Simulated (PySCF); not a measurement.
This PySCF input asks for the NMR shieldings of `InChI=1S/C3H10GeO4Si/c1-3(5)7-9(6-2)8-4/h9H,1-2,4H3/t9-/m1/s1`; the geometry comes from GFN2-xTB.

```python
import basis_set_exchange as bse
import numpy as np
from pyscf import gto, dft
from pyscf.prop import nmr

atoms = """
C    -2.027120    2.663867   -0.442372
O    -0.822572    1.958918   -0.444488
Si   -0.453038    0.719207    0.508537
O    -1.420380   -0.532741    0.277270
Ge   -1.317214   -2.302042    0.486092
O     1.108662    0.480174   -0.000795
C     1.728428   -0.671288   -0.061587
C     3.126861   -0.556034   -0.609058
O     1.246399   -1.722464    0.292940
H    -2.878039    1.982558   -0.479962
H    -2.104916    3.271111    0.461878
H    -2.037715    3.312875   -1.318209
H    -0.372471    1.047517    1.926156
H    -2.798382   -2.597145    0.554376
H    -0.658131   -2.612324    1.785447
H    -0.727393   -2.888202   -0.751328
H     3.121510    0.075496   -1.493148
H     3.754679   -0.079564    0.141546
H     3.521029   -1.540668   -0.840753
"""
names = dict.fromkeys(["C", "O", "Si", "Ge", "H"], "pcSseg-1")
basis = {el: gto.basis.parse(bse.get_basis(n, elements=[el], fmt="nwchem")) for el, n in names.items()}
mol = gto.M(atom=atoms, basis=basis, charge=0, verbose=0)
mf = dft.RKS(mol, xc="PBE0")
mf.grids.level = 2
mf.grids.alignment = dft.numint.BLKSIZE   # the property module wants whole blocks of grid points
mf.conv_tol = 1e-9
mf.kernel()

calc = nmr.RKS(mf)   # GIAO
C = mf.mo_coeff
Co = C[:, mf.mo_occ > 0]
resp = mf.gen_response(singlet=True, hermi=2)
def vind(x):   # induced exchange potential for any number of trial vectors
    d = np.einsum("pi,xij,qj->xpq", C, 2 * x.reshape(-1, C.shape[1], Co.shape[1]), Co, optimize=True)
    return np.einsum("xpq,pi,qj->xij", resp(d - d.transpose(0, 2, 1)), C, Co, optimize=True).ravel()
mo1, _ = nmr.rhf.solve_mo1(calc, with_cphf=vind)
sigma = calc.kernel(mo1)
for i, s in enumerate(sigma):   # ppm
    print("%2d %-2s %9.2f" % (i, mol.atom_pure_symbol(i), np.trace(s) / 3))
```

**Question.** What are the results?

**Answer.** 
```
 0 C     136.50
 1 O     300.10
 2 Si    410.65
 3 O     295.94
 4 Ge   1412.48
 5 O      99.85
 6 C       8.27
 7 C     161.39
 8 O    -111.63
 9 H      27.73
10 H      27.89
11 H      27.77
12 H      27.08
13 H      26.81
14 H      26.44
15 H      26.63
16 H      29.54
17 H      29.39
18 H      29.85
```

These numbers come from an equivalent density-fitted implementation of the same equations, which agrees with the script to about 0.01 ppm for H and up to a few tenths of a ppm for heavy atoms, so last digits may differ.

Relativistic effects, spin–orbit coupling among them, are left out; they matter for Ge and for the light atoms bonded to it.

Size and cost of the density-fitted run: 234 basis functions, 65 s wall time on 1 thread of an Arm Neoverse V1, shared host; peak memory 1 GiB.
